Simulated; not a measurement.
Breaking a bond: ClLi, triplet (an excited spin state: the ground state is a singlet).

Computed with full CI/cc-pVDZ, frozen core.

Problem. Relative to R = 4.57 Å, what are the energies at R = 1.78, 2.01, 2.17, 2.27 Å?

Solution. 1.687 eV at 1.78 Å, 0.660 eV at 2.01 Å, 0.332 eV at 2.17 Å, 0.212 eV at 2.27 Å.
